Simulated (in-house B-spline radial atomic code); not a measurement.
**The protactinium ion Pa³⁺: [Kr] 4d10 4f14 5s2 (5p1/2)2 (5p3/2)3 5d10 5f2 6s2 6p6 6d1 (with a hole in an inner shell)**

All numbers are computed (Dirac-Hartree-Fock, average of the jj configuration; Fermi nucleus of rms radius 5.69952 fm) with a B-spline radial code for spherical atoms, not measured.

Z_r = [3n² - l(l+1)]/(2<r>); Z_e = n√(-2ε); the last column is Slater's effective charge. Values are occupation-weighted means over j. An effective charge above Z reflects the relativistic contraction of the inner shells.

```tsv
shell	electrons	ε (eV)	<r> (bohr)	Z_r	Z_e	Slater
1s	2	-113450	0.01388	108.08	91.31	90.70
2s	2	-21316	0.05748	104.39	79.16	86.85
2p	6	-18101	0.05337	93.68	72.95	86.85
3s	2	-5469.5	0.1495	90.33	60.15	79.75
3p	6	-4547.3	0.1527	81.88	54.85	79.75
3d	10	-3594.4	0.1404	74.81	48.76	69.85
4s	2	-1453.8	0.3255	73.74	41.35	63.25
4p	6	-1143.4	0.3477	66.16	36.67	63.25
4d	10	-783.96	0.363	57.86	30.36	51.85
4f	14	-417.46	0.3616	49.78	22.16	40.45
5s	2	-356.75	0.6838	54.84	25.60	33.70
5p	5	-262.42	0.76	48.03	21.96	33.70
5d	10	-136.7	0.8994	38.36	15.85	20.85
6s	2	-82.273	1.5	36.00	14.75	12.40
6p	6	-54.037	1.768	29.98	11.96	12.40
5f	2	-35.603	1.352	23.31	8.09	13.65
6d	1	-27.184	2.527	20.18	8.48	4.00
```

The least bound orbital is 6d5/2 at -26.92 eV, and it is also the most diffuse (<r> = 2.559 bohr). The part-filled 5p shell lies below the filled 6p shell in orbital energy.

For the 1s electron the small component carries 12.4 % of the norm, the zero-frequency Breit interaction raises the level by 491.6 eV, self-energy by 334.9 eV, and vacuum polarisation lowers it by 82.2 eV.

Run time: the run behind this took 2.2 s of wall time on one thread (processor not recorded).
